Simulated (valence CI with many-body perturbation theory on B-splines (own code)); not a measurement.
**Level structure of Pa70+**

Calculated by valence CI with perturbative core correlation (CI+MBPT): three valence electrons over a frozen Dirac-Fock core [Ar], a basis of 9 s, 9 p, 10 d, 8 f, 5 g, 3 h, 1 i functions for each j, with the one-electron correlation potential Σ1, the two-electron term Σ2, the three-electron term Σ3, Breit, model QED; selected CI, second order for the rest (own B-spline code, finite nucleus).

No measured spectrum was set against this ion. As an estimate, large intervals hold to a few tenths of a per cent, small ones and those within an open d or f shell to about a per cent. The list stops below the first excitations out of the core. Only levels of the ground parity were solved; by the run's estimate the other parity begins above the list, which can be wrong where configurations are misplaced.

Levels 1 to 7 of 7, with energies above the lowest level, (3d3/2^3) J=3/2. "Leading %" is the weight of the configuration and term that name the level; weights of strongly mixed levels are sums over their largest components and can fall short. In the jj column 3d3/2^4 stands for four electrons in 3d with j = 3/2.

```tsv
No.	Configuration	Term	J	E (eV)	Leading %	g	Second component	Leading jj
1	3d³	²D	3/2	0.00	43	0.748	38 % 3d³ ⁴F	3d3/2^3 (100 %)
2	3d³	⁴F	5/2	184.54	78	1.051	19 % 3d³ ²D	3d3/2^2 3d5/2 (100 %)
3	3d³	⁴P	3/2	192.30	38	1.140	35 % 3d³ ⁴F	3d3/2^2 3d5/2 (100 %)
4	3d³	²H	9/2	195.88	50	1.012	40 % 3d³ ²G	3d3/2^2 3d5/2 (100 %)
5	3d³	²G	7/2	197.45	51	1.018	25 % 3d³ ⁴F	3d3/2^2 3d5/2 (99 %)
6	3d³	⁴P	1/2	199.34	55	1.757	45 % 3d³ ²P	3d3/2^2 3d5/2 (100 %)
7	3d³	²D	5/2	231.98	52	1.188	25 % 3d³ ²F	3d3/2^2 3d5/2 (99 %)
```

The ionisation energy to 3d² ³F2 of the next ion comes out as 8589.7 eV (NIST: 8590 ± 60 eV (theoretical)). All 7 levels together are meant to be complete up to 307.00 eV.

The run behind this took 34 s on one thread of Arm Neoverse V1. The host was shared with other jobs, which can slow a run.
